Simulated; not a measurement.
**Energy profile**

The step: C₂H₇AlO₂ ([CH3][CH2][Al]([OH])[OH]) → AlH₃O₂ ([OH][AlH][OH]) + C₂H₄ (C=C); bonds formed: Al1–H4; bonds broken: Al1–C2, C3–H4 (atoms numbered as in the saddle structure below).

Al1  (-0.206, -0.681, 0.387)
C2  (-0.200, 1.305, -0.331)
C3  (0.964, 0.757, -0.872)
H4  (1.226, -0.892, -0.446)
O5  (0.176, -0.780, 2.049)
O6  (-1.547, -1.424, -0.372)
H7  (-1.088, 1.380, -0.946)
H8  (-0.126, 1.938, 0.546)
H9  (1.933, 0.974, -0.437)
H10  (0.994, 0.436, -1.907)
H11  (-0.490, -0.637, 2.719)
H12  (-1.637, -2.375, -0.390)
(Å)

Electronic energies by CCSD(T) at an estimated basis limit (MP2 extrapolated from triple and quadruple zeta, plus CCSD(T) − MP2 in triple zeta), on PBE0-D4/def2-TZVP structures; C$_{2}$H$_{7}$AlO$_{2}$, singlet; no counterpoise correction. Basis: def2-TZVPP and def2-QZVPP; cores frozen in the correlated methods. Extrapolation: Hartree–Fock as exp(−7.88 √X), correlation as X^−2.97.

**Question.** Give the profile in kJ/mol, counted from the start structure. (Judge from chemistry; the value comes from the calculation.)

**Answer.** By the calculation:
| point | kJ/mol |
| --- | --- |
| start structure | 0.0 |
| saddle | 193.6 |
| end structure | 104.2 |
| separated: AlH$_{3}$O$_{2}$ (linked as [OH][AlH][OH]; Al1, H4, O5, O6, H11, H12; singlet) + C$_{2}$H$_{4}$ (linked as [CH2][CH2]; C2, C3, H7, H8, H9, H10; singlet) | 132.7 |

No T1 diagnostic of these runs exceeds 0.015.

Such eliminations are a main way in which metal alkyl precursors decompose in metal-organic vapour deposition.

For scale, one of the runs: CCSD(T)/def2-TZVPP, 264 basis functions, launched by `dft run in.yaml --threads 8 --pin off --events-out ev --progress --plain --max-ram 19148MiB`. Time: 100 s of wall clock on 8 CPU threads of an Arm Neoverse V1; the host was shared. Peak host memory: 6.6 GiB.
